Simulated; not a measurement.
The aim was a calculation of C2H6O2, triplet, at the geometry of the source list (a higher spin typed on purpose: for a closed-shell molecule this is an excited state) with B3LYP/cc-pVDZ.

The program was given this input:
Input:
```yaml
crystal:
  periodic: [false, false, false]
  atoms:
    - {symbol: O, position_ang: [1.30260000, -0.68770000, 0.16370000]}
    - {symbol: C, position_ang: [0.54770000, 0.48680000, -0.07300000]}
    - {symbol: C, position_ang: [-0.89320000, 0.05090000, -0.34010000]}
    - {symbol: O, position_ang: [-1.44480000, -0.61330000, 0.76470000]}
    - {symbol: H, position_ang: [2.21430000, -0.44810000, 0.34940000]}
    - {symbol: H, position_ang: [0.57520000, 1.14410000, 0.80610000]}
    - {symbol: H, position_ang: [0.93500000, 1.03380000, -0.94260000]}
    - {symbol: H, position_ang: [-1.51960000, 0.92540000, -0.52550000]}
    - {symbol: H, position_ang: [-0.90580000, -0.59780000, -1.22740000]}
    - {symbol: H, position_ang: [-0.81140000, -1.29420000, 1.02450000]}
basis:
  gaussian:
    orbitals: cc-pVDZ
hamiltonian:
  xc: b3lyp
```

The log (banner, timings and long lists left out):

```
Functional definition: B3LYP
978 factors; their error is unknown
mean field evaluation 1: about -6259.4155 eV, gradient 5.7e1 eV
mean field evaluation 2: about -6255.0644 eV, gradient 7.6e1 eV
mean field evaluation 4: about -6265.7013 eV, gradient 2.7e0 eV
mean field evaluation 8: about -6265.6913 eV, gradient 2.6e-2 eV
mean field -6265.69126298 eV, -230.2599068763 hartree, gradient 2.1e-5 eV, S^2 0.000000; 0 other end points of the search recorded, 0 dependent functions left out
reference -6265.69145888 eV, -230.2599140756 hartree; 17, 17 occupied and 69, 69 virtual orbitals, 978 factors
Total energy: -6265.69145888 eV, -230.2599140756 hartree
```

Problem. What went wrong, and how is it mended?

Solution. The magnetization block was left out for an open shell. The run ends without an error, but with the wrong result: -230.25991 Eh against -229.99639 Eh for the correct input (-165.4 kcal/mol). Signs: <S^2> 0.00 in place of 2.00. Mend: spin_polarized with the unpaired electrons.
```diff
   xc: b3lyp
+magnetization: {spin_polarized: true, initial_magnetization: 2}
```
